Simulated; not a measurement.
`BB[SiH](O)C=N` + HBr → `N=CBr` + `BB[SiH2]O`  (substitution at a C–Si bond)

Isolated molecules relaxed with PBE0-D4/def2-TZVP; ΔE leaves out vibrations. CCSD(T)/CBS is the MP2 limit (def2-TZVPP, def2-QZVPP) plus CCSD(T) − MP2 in def2-TZVPP, frozen cores. For Br outer-core shells are correlated without core-valence functions, which leaves a few kJ/mol of doubt a bond. Scalar relativity is left out up to krypton. One conformer a species, not always the lowest. Close contacts that the SMILES don't draw, and that count in the energies: H···B 1.34 Å in `BB[SiH2]O`.

| species | HF/def2-TZVPP energy (Eh) |
| --- | --- |
| `BB[SiH](O)C=N` | -509.62931 |
| HBr | -2573.00153 |
| `N=CBr` | -2665.90877 |
| `BB[SiH2]O` | -416.68257 |

Work out ΔE.

ΔE = (-2665.90877) + (-416.68257) − (-509.62931) − (-2573.00153) = 0.03950 Eh = +103.7 kJ/mol. CCSD(T)/CBS gives +26.4 kJ/mol.

Largest T1 diagnostic among the species: 0.014.

From PBE to PBE0 (25 % exact exchange), in def2-TZVPP and without D4, ΔE moves by +12.5 kJ/mol. In def2-TZVPP, CCSD(T) changes the Hartree–Fock value by −73.6 kJ/mol (the triples alone add −13.3 kJ/mol) and MP2 changes it by −92.4 kJ/mol.

Wall times of runs on species here (2 to 13 atoms): PBE0-D4/def2-TZVPP single point (4 runs), 0.5 to 3.9 s each; CCSD(T)/def2-TZVPP single point (4 runs), 0.89 s to 16 min each. They ran on 2 to 4 threads of various AMD EPYC and Arm Neoverse processors. The hosts were shared, and the program was a development build.
